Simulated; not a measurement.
Polarisabilities and homonuclear dispersion coefficients (atomic units). Calculated with a radial shooting solver on a logarithmic mesh with Libxc functionals: scalar-relativistic Kohn-Sham, LDA (Slater exchange, VWN5 correlation), spin-unpolarised, spherical densities, finite nucleus; Fermi nuclear charge, rms radius of each element as measured or else 0.836 A^(1/3) + 0.57 fm. Response by self-consistent Sternheimer equations with the Hartree and adiabatic LDA kernel, the relativistic mass of each level held fixed and spin-orbit coupling left out. For heavy and open-shell atoms this level of theory can miss by tens of per cent. "Uncoupled" leaves out the induced potential. Quadrupole and octupole values are given only where no p, d or f shell is open.

\begin{tabular}{lrrrrrrrr}
species & configuration & alpha1 (bohr^3) & alpha1, uncoupled & alpha2 (bohr^5) & alpha3 (bohr^7) & C6 & C8 & recommended alpha1 \\ \hline
S3+ & [Ne] 3s2 3p1 & 5.226 & 8.881 & - & - & 13.77 & - & - \\
Pa & [Rn] 5f2 6d1 7s2 & 156.9 & 1937 & - & - & 2654 & - & 154 +/- 20 \\
Cr+ & [Ar] 3d5 & 17.01 & 22.12 & - & - & 65.27 & - & - \\
Fr & [Rn] 7s1 & 288.8 & 368.1 & 9862 & 358300 & 4608 & 797200 & 317.8 +/- 2.4 \\
H & 1s1 & 7.537 & 7.570 & 39.63 & 509.8 & 13.45 & 391.0 & 4.50711 +/- 3e-05 \\
\end{tabular}

Recommended values: Schwerdtfeger and Nagle, table of static dipole polarisabilities (2023 update), measured or computed.

Beside tabulated values, note that spin-unpolarised runs miss the spin-polarisation part of the exchange energy of open shells.

Run times: 5 timed runs behind this took 0.04 to 0.99 s of wall time each (median 0.26 s), on one thread (processor not recorded).
